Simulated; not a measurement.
The numbers below are computed, except where a source is named.
The gold ion Au0.5+, configuration [Xe] 4f14 5d10 6s(up 0.25, down 0.25) (fractional occupations, a model configuration). Code: a radial shooting solver on a logarithmic mesh with Libxc functionals. Model: scalar-relativistic Kohn-Sham, PBEsol, spin-polarised, spherical densities, point nucleus.

Radial electron density D(r) = 4 pi r^2 rho(r):

```
   r/bohr * D(r) (the largest magnitude, 143, reaches the edge; | marks zero)
 0.002915 |                *
 0.003919 |                      *
 0.005312 |                              *
 0.007199 |                                    *
 0.009756 |                                         *
  0.01322 |                                        *
  0.01792 |                                     *
  0.02429 |                                     *
  0.03291 |                                            *
  0.04461 |                                                      *
  0.06045 |                                                      *
  0.08128 |                                             *
   0.1102 |                                              *
   0.1493 |                                                    *
   0.2023 |                                      *
   0.2742 |                            *
   0.3716 |                                 *
   0.5036 |                        *
   0.6826 |           *
   0.9251 |       *
    1.254 |     *
    1.699 |  *
    2.284 |*
    3.096 *
    4.196 *
    5.687 *
    7.707 *
```

D(r) has 4 maxima, at r = 0.0112, 0.0519, 0.145, 0.375 bohr, and minima at 0.0217, 0.0931, 0.266 bohr, inside which lie 1.88, 11.02, 29.97 electrons.

Time and hardware: the run behind this took 0.26 s of wall time on one thread (processor not recorded).
